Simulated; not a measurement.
Es VIII, 92 electrons, occupied as [Hg] 5f(5/2: 6, 7/2: 1) 6p(1/2: 1, 3/2: 4) (not the ground configuration). All-electron calculation, Dirac Kohn-Sham, BLYP, spin-unpolarised, spherical densities, finite nucleus; Fermi nuclear charge, rms radius 5.85 fm (estimated from 0.836 A^(1/3) + 0.57 fm). Program: a radial shooting solver on a logarithmic mesh with Libxc functionals.

Normalised radial functions P(r) = r R(r) (large component), r in bohr:

r            5f5/2    5f7/2
0.0006788   0.0000   0.0000
0.0009054   0.0000   0.0000
0.001208    0.0000   0.0000
0.001624    0.0000   0.0000
0.002165    0.0000   0.0000
0.002888    0.0000   0.0000
0.003852    0.0000   0.0000
0.005138    0.0000   0.0000
0.006853    0.0001   0.0000
0.00914     0.0002   0.0001
0.01219     0.0006   0.0004
0.01639     0.0016   0.0012
0.02186     0.0041   0.0034
0.02916     0.0104   0.0089
0.03889     0.0254   0.0224
0.05186     0.0581   0.0527
0.06917     0.1232   0.1140
0.09226     0.2357   0.2220
0.1231      0.3938   0.3771
0.1654      0.5529   0.5384
0.2207      0.5897   0.5862
0.2943      0.3802   0.3951
0.3925     -0.0996  -0.0676
0.5236     -0.6784  -0.6423
0.6983     -1.0634  -1.0405
0.9314     -1.0759  -1.0748
1.242      -0.7953  -0.8103
1.67       -0.4242  -0.4419
2.228      -0.1591  -0.1701
2.971      -0.0373  -0.0412
3.963      -0.0045  -0.0052

5f5/2: eigenvalue -104.24 eV, 1 radial node at r = 0.373 bohr, <r> = 0.968 bohr, 90 % of the charge inside 1.48 bohr. 5f7/2: eigenvalue -101.93 eV, 1 radial node at r = 0.379 bohr, <r> = 0.987 bohr, 90 % of the charge inside 1.50 bohr.

Run time: the run behind this took 0.19 s of wall time on one thread (processor not recorded).
